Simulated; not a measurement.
TiCp2(CO3) (C₁₁H₁₀O₃Ti). Total charge 0; singlet. Geometry r2SCAN-D4/def2-SVP; atoms count from 1.

```csv
atom,x (Å),y (Å),z (Å)
Ti1,0.0196,0.2744,0.0026
C2,-0.3816,-1.5955,-1.4626
C3,0.5179,-0.7166,-2.1147
C4,-0.1676,0.5046,-2.3683
C5,-1.4750,0.3902,-1.8474
C6,-1.6060,-0.9031,-1.2653
H7,-0.1626,-2.6134,-1.1406
H8,1.5580,-0.9286,-2.3693
H9,0.2707,1.3976,-2.8120
H10,-2.2238,1.1809,-1.8217
H11,-2.4950,-1.2951,-0.7680
C12,-0.2282,-1.5082,1.5645
C13,-0.5340,-0.3108,2.2567
C14,0.6431,0.4786,2.3121
C15,1.6762,-0.2229,1.6487
C16,1.1413,-1.4505,1.1753
H17,-0.9226,-2.3216,1.3548
H18,-1.5140,-0.0130,2.6321
H19,0.7140,1.4878,2.7180
H20,2.6832,0.1537,1.4674
H21,1.6863,-2.2146,0.6206
O22,1.1733,1.7911,-0.3207
C23,0.2071,2.6490,0.0557
O24,0.3028,3.8487,0.0855
O25,-0.8830,1.9374,0.3966
```

Single mean-field runs in def2-TZVP are fitted with def2-universal-jkfit.

(1) Estimate the Mulliken populations from the PBE0/def2-TZVP orbitals of the program.

(2) And the Mayer bond orders between heavy atoms (over 0.3)?

Answers

(1) 
| atom | charge (e) | d electrons |
| --- | --- | --- |
| Ti1 | 0.50 | 2.49 |
| C2 | -0.17 | – |
| C3 | -0.12 | – |
| C4 | -0.11 | – |
| C5 | -0.09 | – |
| C6 | -0.15 | – |
| H7 | 0.15 | – |
| H8 | 0.14 | – |
| H9 | 0.17 | – |
| H10 | 0.16 | – |
| H11 | 0.15 | – |
| C12 | -0.17 | – |
| C13 | -0.08 | – |
| C14 | -0.13 | – |
| C15 | -0.07 | – |
| C16 | -0.16 | – |
| H17 | 0.15 | – |
| H18 | 0.15 | – |
| H19 | 0.17 | – |
| H20 | 0.16 | – |
| H21 | 0.15 | – |
| O22 | -0.43 | – |
| C23 | 0.41 | – |
| O24 | -0.34 | – |
| O25 | -0.43 | – |
Mulliken values depend strongly on the basis.

(2) Ti1–C2 0.36 (2.41 Å); Ti1–C3 0.32 (2.39 Å); Ti1–C4 0.33 (2.39 Å); Ti1–C5 0.32 (2.38 Å); Ti1–C6 0.34 (2.37 Å); Ti1–C12 0.36 (2.38 Å); Ti1–C13 0.31 (2.39 Å); Ti1–C14 0.34 (2.40 Å); Ti1–C15 0.31 (2.39 Å); Ti1–C16 0.36 (2.37 Å); Ti1–O22 0.88 (1.93 Å); Ti1–O25 0.88 (1.93 Å); C2–C3 1.26 (1.42 Å); C2–C6 1.24 (1.42 Å); C3–C4 1.26 (1.42 Å); C4–C5 1.35 (1.41 Å); C5–C6 1.26 (1.42 Å); C12–C13 1.28 (1.42 Å); C12–C16 1.21 (1.42 Å); C13–C14 1.29 (1.42 Å); C14–C15 1.32 (1.41 Å); C15–C16 1.27 (1.42 Å); O22–C23 1.11 (1.35 Å); C23–O24 2.06 (1.20 Å); C23–O25 1.11 (1.35 Å).
